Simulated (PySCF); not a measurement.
# Spectroscopy problems

One computed conformer, isolated molecule, non-relativistic, averaged over atoms made equivalent by symmetry, fast rotation or ring inversion. NMR shieldings at PBE0/pcSseg-1/GIAO; coordinates at the GFN2-xTB level; PySCF.

Scale: ¹H (31.72 ppm) and ¹³C (186.93 ppm) vs TMS (reference shieldings calculated alike). Splittings of carbon signals by F and P are missing where no couplings were computed. Where no couplings were computed, multiplicities follow the n + 1 count of equivalent neighbours, and m marks all less simple cases (inequivalent or close neighbours, rings, F or P nearby). Shifts are as computed. Against solution values, carbons near 30 ppm lie about +3 ppm off and those near 130 ppm about +5 ppm. Of 1309 compounds with measured shifts, 239 miss one by over three times the rms of a fit or turn the order of signals round; such compounds aren't used in these exercises. OH and NH positions are gas-phase values without hydrogen bonding to other molecules.

**Question.** C₄H₉FN₂Si₂. ¹H NMR (300 MHz, computed): δ 7.69 (m, 1H), 5.30 (s, 3H), 4.85 (q, 2H), 0.40 (t, 3H). ¹³C{¹H} NMR (computed): δ 170.9, 134.8, 130.7, -4.3. Identify the compound.

**Answer.** `C1(F)=C([SiH2]C)N([SiH3])N=C1`. Rings plus π bonds: 3 (1 ring in the answer). 4 carbon signals for 4 carbons: no two carbons are equivalent. Carbon types of the structure: 2 × C, 1 × CH, 1 × CH3, leaving 5 H on heteroatoms. δC 170.9: aromatic carbon bearing fluorine; an ipso carbon deshielded by its heteroatom. δC 134.8: aromatic CH next to a ring nitrogen. δC 130.7: substituted aromatic carbon next to a ring nitrogen. δH 7.69: hydrogen on an aromatic CH next to a ring nitrogen; the ring current deshields protons in the ring plane.

The data come from this structure; uniqueness wasn't tested.

**Question.** C₃H₁₂O₄Si₂. ¹H NMR (600 MHz, computed): δ 5.21 (s, 2H), 4.55 (s, 1H), 4.44 (sept, 1H), 2.03 (br s, 2H), 1.30 (d, 6H). ¹³C{¹H} NMR (computed): δ 68.3 (CH), 28.4 (CH3). Identify the compound.

**Answer.** SMILES CC(C)O[SiH2]O[SiH](O)O. The formula gives 0 degrees of unsaturation. 2 carbon signals for 3 carbons: some carbons are equivalent by symmetry or fast rotation. Carbon types of the structure: 1 × CH, 2 × CH3, leaving 5 H on heteroatoms. δC 68.3: sp3 CH bonded to O; the inductive effect lowers its shielding. δC 28.4: methyl carbon; a saturated carbon with 1 carbon neighbour and no heteroatom attached. δH 4.44: hydrogen on an sp3 CH bonded to O; its carbon carries O, hence the downfield position. δH 2.03: hydrogen on an oxygen bonded to Si; labile proton, position sensitive to the medium.

The shifts were computed for this structure.

**Question.** C₆H₁₄O. ¹H NMR (500 MHz, computed): δ 3.58 (q, 2H), 1.25 (t, 3H), 1.24 (s, 9H). ¹³C{¹H} NMR (computed): δ 74.5 (C), 60.5 (CH2), 29.6 (CH3), 18.6 (CH3). Identify the compound.

**Answer.** tert-butyl ethyl ether (SMILES CCOC(C)(C)C). The formula gives 0 degrees of unsaturation. 4 carbon signals for 6 carbons: some carbons are equivalent by symmetry or fast rotation. Carbon types of the structure: 1 × C, 1 × CH2, 4 × CH3, which accounts for all hydrogens. δC 74.5: fully substituted sp3 carbon bonded to O; the inductive effect lowers its shielding. δC 60.5: sp3 CH2 bonded to O; pulled downfield by the heteroatom. δC 29.6, 18.6: methyl carbon; saturated and bonded to C and H only. δH 3.58: hydrogen on an sp3 CH2 bonded to O; its carbon carries O, hence the downfield position.

This is the structure that produced the data.

Time and hardware: 3 timed runs behind this (PBE0/pcSseg-1 NMR shielding; inputs of 18 to 21 atoms) took 36 s to 1.9 min of wall time each, on one thread of various Arm Neoverse and Intel Xeon processors. The hosts were shared with other jobs.
